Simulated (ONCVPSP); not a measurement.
Configuration tests for americium (ONCV)

| Quantity | Value |
| --- | --- |
| Element | Am |
| Generator | ONCVPSP 4.0.1 |
| Type | optimised norm-conserving Vanderbilt (ONCV) |
| Functional | PBE |
| Relativity | scalar-relativistic |
| Frozen core | [Xe] 4f14 5d10 5f6 |
| Valence charge | 11 |
| Reference configuration | 6s2 6p6 6d1 (charge +2) |
| Partial waves | 6s: rc 1.60 bohr, ncon 3, nbas 6, qcut 5.1 1/bohr, 2 projectors, debl 1.3 Ha; 6p: rc 1.70 bohr, ncon 5, nbas 8, qcut 5.8 1/bohr, 1 projector; 6d: rc 3.45 bohr, ncon 4, nbas 9, qcut 4 1/bohr, 2 projectors, debl 1.3 Ha |
| Local potential | polynomial inside 1.45 bohr (lpopt 1, dvloc0 1 Ha) |
| Core correction | Teter function, fcfact 3.75, rcfact 1.25 |

In the s channel the program set the typed energies aside and used -2.490, 0.250 Ha.

Energies are relative to the spin-unpolarised reference configuration 6s2 6p6 6d1; without spin polarisation the order of configurations can differ from experiment.

```tsv
valence configuration	charge	ΔE all-electron (eV)	error AE − PS (meV)
6s2 6p6 6d1 7s2	0	-19.676	+71
6s2 6p6 6d1 7s1	+1	-12.643	+23
6s2 6p6 6d0	+3	18.635	-45
6s2 6p6 6d2 7s1	0	-17.265	+22
```

Levels in the configuration 6s2 6p6 6d0:

```json
{"level": "6s", "all-electron (eV)": "-77.751", "pseudo (eV)": "-78.111"}
{"level": "6p", "all-electron (eV)": "-48.711", "pseudo (eV)": "-48.969"}
```

Note: no bound ghost flagged; GHOST(+) flagged for s at 87.0 eV.

Time and hardware: the ONCVPSP run behind this needed 5 s (wall time) on one thread (processor not recorded). Command: `oncvpsp.x < Am.dat > Am.out`.
